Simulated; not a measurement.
The gradient vanishes at this geometry of C3H3 (drawn as [CH]1C=C1) (point group C2v).

```xyz
6

C      0.7398     0.0000     0.0000
C     -0.3872     0.7511     0.0000
C     -0.3872    -0.7511     0.0000
H      1.8214     0.0000     0.0000
H     -0.8934     1.6945     0.0000
H     -0.8934    -1.6945     0.0000
```
Charge 0, spin multiplicity 2.

Question: Is this stationary point a minimum or a saddle point for r2SCAN/def2-TZVP, unrestricted as run? Give the evidence from the Hessian.

Answer: Saddle of order 2, 661i, 515i cm⁻¹. Modes (cm⁻¹): 661i, 515i, 703, 848, 907, 924, 1024, 1116, 1586, 3213, 3324, 3363. The lowest imaginary mode moves mainly H6, H5. Stepping along it and relaxing lowers the energy by 3.21 kcal/mol: the bonds are kept (that point against this one: sorted bond angles differing by up to 10°; C–C–C–H torsions 130/132/180° against 180°), and the point group is then C2 (first-order saddle, 631i cm⁻¹). Further pushes lead 3.06 kcal/mol lower still, to a minimum (same bonds; Cs). At the final point <S²> = 0.76.
